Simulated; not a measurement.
Species: Fm57+. Configuration: [Kr] 4d7.

Method: scalar-relativistic Kohn-Sham, PBE, spin-polarised, spherical densities, finite nucleus; open shells are filled with parallel spins first (spin-orbit coupling, left out, can overturn this in heavy ions); Fermi nuclear charge, rms radius 5.89 fm (estimated from 0.836 A^(1/3) + 0.57 fm); computed with a radial shooting solver on a logarithmic mesh with Libxc functionals.

Energy parts (hartree):
part                       energy
total                 -32214.8305
kinetic                39885.5134
electron-nucleus      -77866.6460
Hartree                 6186.6740
exchange-correlation    -420.3719

Orbitals (lengths in bohr, moments of r in powers of bohr; r(max) is where P^2 peaks; r(90%) holds 90 % of the orbital's charge):
| orbital | occ. | eigenvalue (hartree) | r(max) | <r^2> | r(90%) |
|---|---|---|---|---|---|
| 1s up | 1 | -5353.173 | 0.006920 | 0.0002050 | 0.0225 |
| 1s down | 1 | -5353.170 | 0.006920 | 0.0002050 | 0.0225 |
| 2s up | 1 | -1126.521 | 0.04225 | 0.003025 | 0.0789 |
| 2s down | 1 | -1126.344 | 0.04225 | 0.003024 | 0.0789 |
| 2p up | 3 | -927.9970 | 0.03707 | 0.002842 | 0.0789 |
| 2p down | 3 | -927.8388 | 0.03707 | 0.002841 | 0.0789 |
| 3s up | 1 | -373.6966 | 0.1199 | 0.01909 | 0.190 |
| 3s down | 1 | -373.6067 | 0.1199 | 0.01909 | 0.190 |
| 3p up | 3 | -319.1911 | 0.1246 | 0.02106 | 0.201 |
| 3p down | 3 | -319.0920 | 0.1246 | 0.02105 | 0.201 |
| 3d up | 5 | -278.8330 | 0.1021 | 0.01754 | 0.189 |
| 3d down | 5 | -278.6801 | 0.1021 | 0.01753 | 0.189 |
| 4s up | 1 | -169.9235 | 0.2568 | 0.07707 | 0.371 |
| 4s down | 1 | -169.5124 | 0.2567 | 0.07710 | 0.371 |
| 4p up | 3 | -150.3302 | 0.2741 | 0.08778 | 0.398 |
| 4p down | 3 | -149.9285 | 0.2740 | 0.08787 | 0.398 |
| 4d up | 5 | -134.3404 | 0.2701 | 0.08813 | 0.404 |
| 4d down | 2 | -133.9355 | 0.2701 | 0.08825 | 0.404 |

The highest occupied level is 4d down at -3644.6 eV. Spin moment in Bohr magnetons: 3. For comparison, the ionisation energy in NIST's Atomic Spectra Database is 3647 eV (theoretical). In exact Kohn-Sham theory the highest level is minus the ionisation energy, but local and semilocal functionals leave it too shallow, through self-interaction and a potential that decays too fast; potentials with the right tail come closer. The density falls to 0.001 e/bohr^3 at r = 0.79 bohr. The spin density at the nucleus is -167.1 e/bohr^3 (1s -18.1, 2s -186.7, 3s 29.7, 4s 8.0). The electron density at the nucleus is 1.367e+07 e/bohr^3 (large components only). Summed over all electrons, <r^2> = 1.662 bohr^2, which gives a Langevin (diamagnetic) susceptibility term of -1.32 x 10^-6 cm^3/mol.

Cost: the run behind this took 0.2 s of wall time on one thread (processor not recorded).
